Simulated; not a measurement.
Reactions of AlF2H (`[F][AlH][F]`).

Calculated with an electronic-structure code (gas phase, PBE0-D4/def2-TZVP geometries, no zero-point term in ΔE). CCSD(T)/CBS adds triple-zeta CCSD(T) − MP2 to the extrapolated MP2 energy (def2 sets, frozen cores). Small cases extrapolate CCSD(T) itself. Functionals use def2-TZVPP. No spin–orbit coupling; open shells (•) take unrestricted orbitals. Spin–orbit coupling would lower the free atoms: a little for Cl, F. def2 core potentials past Kr. Bonds to Br, Zn, Zr are less sure, by a few kJ/mol each and by 10 to 20 or more in all where they break to atoms, as the def2 sets lack core-valence functions. Scalar relativity is left out up to krypton. Each species was taken in one conformer, which may not be the lowest.

```
                                                                                                                     reaction  B2PLYP (eV)  ωB97M-V (eV)  CCSD/CBS(def2) (eV)  HF/CBS(def2) (eV)  CCSD(T)/CBS(def2) (eV)
                                                                                     `[F][AlH][F]` + F• → `[F][Al][F]`• + H–F        -2.19         -2.08                -2.16              -1.21                   -2.27
`[F][AlH][F]` + `[F][Zn-]1[O]C(C(F)(F)F)=CC(C(F)(F)F)=[O+]1` → `FC(F)(F)C1=CC(C(F)(F)F)=[O+][Al-]([F])([F])[O]1` + `[F][ZnH]`        -1.51         -1.57                -1.38              -1.31                   -1.38
                                                                                   `[F][AlH][F]` + HBr → `[F][AlH][Br]` + H–F         0.31          0.26                 0.23               0.29                    0.23
                                                                                    `[F][AlH][F]` + Cl• → `[F][Al][F]`• + HCl        -0.73         -0.71                -0.69              -0.35                   -0.77
                                                              `[F][AlH][F]` + `C[SiH](N)Br` → `[F][Al]([F])[Br]` + `C[SiH2]N`        -0.33         -0.27                -0.33              -0.42                   -0.32
                                  `[F][AlH][F]` + `CC(C)[NH][Zr]([F])([F])[F]` → `CC(C)[NH][AlH][F]` + `[F][Zr]([F])([F])[F]`        -0.15         -0.17                -0.06              -0.21                   -0.05
                                                                       `[F][AlH][F]` + `F[C](F)F`• → `[F][Al][F]`• + `FC(F)F`        -1.00         -0.97                -1.02              -0.86                   -1.05
                                                             `[F][AlH][F]` + `[CH3][AlH][BH]S` → `[CH3][AlH][AlH][F]` + `FBS`         0.39          0.42                 0.43               0.29                    0.44
                                                                              `[F][AlH][F]` + `CNC` → `C[N](C)[AlH][F]` + H–F         1.02          0.97                 0.98               1.19                    0.95
                                                             `[F][AlH][F]` + `[SiH3]O[SiH3]` → `[F][Al]([F])[O][SiH3]` + SiH₄        -0.52         -0.48                -0.51              -0.48                   -0.51
```

Largest T1 diagnostic: 0.018, for `[F][ZnH]`.

Extrapolated directly: `[F][AlH][F]` + F• → `[F][Al][F]`• + H–F; `[F][AlH][F]` + Cl• → `[F][Al][F]`• + HCl.

Wall times of runs on species here (2 to 17 atoms): PBE0-D4/def2-TZVPP single point (25 runs), 0.15 to 22 s each on 2 to 11 threads, plus one NVIDIA H100 GPU for 4 of the runs; B97M-V/def2-TZVPP single point (24 runs), 0.45 to 14 s each on 2 to 11 threads, plus one NVIDIA H100 GPU for 3 of the runs; wB97M-V/def2-TZVPP single point (25 runs), 0.55 to 35 s each on 2 to 11 threads, plus one NVIDIA H100 GPU for 4 of the runs; PBE0-D4/def2-TZVP relaxation (25 runs), 0.65 s to 5.3 min each on 2 to 11 threads, plus one NVIDIA H100 GPU for 4 of the runs; CCSD(T)/def2-TZVPP single point (23 runs), 0.25 s to 2.5 min each on 2 to 11 threads, plus one NVIDIA H100 GPU for 3 of the runs; PBE0-D4/def2-TZVP vibrational analysis (22 runs), 1.2 s to 2.5 min each on 2 to 11 threads, plus one NVIDIA H100 GPU for one of the runs. They ran on various AMD EPYC and Arm Neoverse processors (where recorded). Some hosts and some GPUs were shared with other jobs. The program was a development build.
